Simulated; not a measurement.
Reaction (substitution at a C–Si bond): `C[Si]1(Cl)C[SiH2]1` + `C[Se][SiH2]O` → `CO[SiH2][Se]C` + `Cl[SiH]1C[SiH2]1`

Computed with an electronic-structure code on PBE0-D4/def2-TZVP structures; ΔE is electronic, products minus reactants. CCSD(T)/CBS adds triple-zeta CCSD(T) − MP2 to the extrapolated MP2 energy (def2 sets, frozen cores). Functionals use def2-TZVPP. B3LYP here is the variant with VWN-RPA as its local correlation; programs differ in this. For Se outer-core shells are correlated without core-valence functions, which leaves a few kJ/mol of doubt a bond. Scalar relativity is left out up to krypton. One conformer a species, not always the lowest. Close contacts that the SMILES don't draw, and that count in the energies: H···Si 1.62 Å in `C[Si]1(Cl)C[SiH2]1`.

| level | ΔE (kJ/mol) | difference from CCSD(T)/CBS |
| --- | --- | --- |
| PBE-D4 | 76.7 | 0.7 |
| r2SCAN-D4 | 71.2 | -4.8 |
| B3LYP-D4 | 69.9 | -6.1 |
| ωB97M-V | 84.9 | 8.9 |
| PBE | 73.9 | -2.1 |
| r2SCAN | 70.6 | -5.4 |
| B3LYP | 65.2 | -10.8 |
| CCSD/def2-TZVPP | 72.9 | -3.1 |
| MP2/CBS(def2) | 80.0 | 4.0 |
| CCSD/CBS(def2) | 73.4 | -2.6 |
| CCSD(T)/CBS | 76.0 | 0 |

Largest T1 diagnostic among the species: 0.013.

The D4 term adds +4.7 kJ/mol with B3LYP and +2.3 kJ/mol with PBE0; it sums over pairs of atoms, weighted by their polarisabilities, and B3LYP, whose exchange is more repulsive, gets the larger term. In def2-TZVPP, CCSD(T) changes the Hartree–Fock value by +28.6 kJ/mol (the triples alone add +2.6 kJ/mol) and MP2 changes it by +32.6 kJ/mol.

CCSD(T)/CBS has its own doubt, a few kJ/mol and more with outer-core shells, so smaller differences from it don't rank the levels.

Wall-clock times of runs on species here (9 to 13 atoms): PBE0-D4/def2-TZVPP single point (4 runs), 2.5 to 4.2 s each on 2 to 4 threads, plus one NVIDIA H100 GPU for one of the runs; PBE0-D4/def2-TZVP vibrational analysis, 2.3 min on 2 threads. They ran on AMD EPYC 7R13 or Arm Neoverse V2. The hosts and some GPUs were shared with other jobs. The program was a development build.
